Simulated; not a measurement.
Results of a calculation; reference values are marked as such.
All-electron atom: the copernicium ion Cn29+ in [Xe] 4f14 5d(3/2: 4, 5/2: 5) 5f(5/2: 4, 7/2: 0) 6s2 (not the ground configuration). Code: a radial shooting solver on a logarithmic mesh with Libxc functionals. Model: Dirac Kohn-Sham, PBE, spin-unpolarised, spherical densities, finite nucleus; Fermi nuclear charge, rms radius 6.07 fm (estimated from 0.836 A^(1/3) + 0.57 fm).

Normalised radial functions P(r) = r R(r) (large component), r in bohr:

r,5d3/2,6s1/2
0.001523,0.0007,0.2222
0.001999,0.0013,0.2392
0.002624,0.0022,0.2491
0.003444,0.0040,0.2470
0.004557,0.0074,0.2259
0.005981,0.0134,0.1798
0.007851,0.0245,0.1025
0.01031,0.0444,-0.0072
0.01353,0.0796,-0.1402
0.01775,0.1390,-0.2699
0.0233,0.2333,-0.3475
0.03059,0.3693,-0.3105
0.04015,0.5363,-0.1161
0.0527,0.6848,0.1971
0.06917,0.7102,0.4568
0.0908,0.4776,0.4087
0.1192,-0.0645,-0.0470
0.1564,-0.7137,-0.5746
0.2053,-0.9843,-0.5366
0.2695,-0.4582,0.2392
0.3566,0.6967,0.9014
0.4681,1.5459,0.3841
0.6144,1.4834,-0.8756
0.8064,0.8093,-1.4376
1.059,0.2446,-0.9214
1.389,0.0362,-0.2733
1.824,0.0021,-0.0335
2.394,0.0000,-0.0014

5d3/2: eigenvalue -1025.2 eV, 2 radial nodes at r = 0.116, 0.304 bohr, <r> = 0.541 bohr, 90 % of the charge inside 0.769 bohr. 6s1/2: eigenvalue -788.18 eV, 5 radial nodes at r = 0.0101, 0.0447, 0.117, 0.251, 0.510 bohr, <r> = 0.788 bohr, 90 % of the charge inside 1.09 bohr.

Timing: the calculation behind this needed 0.13 s of wall time on one thread (processor not recorded).
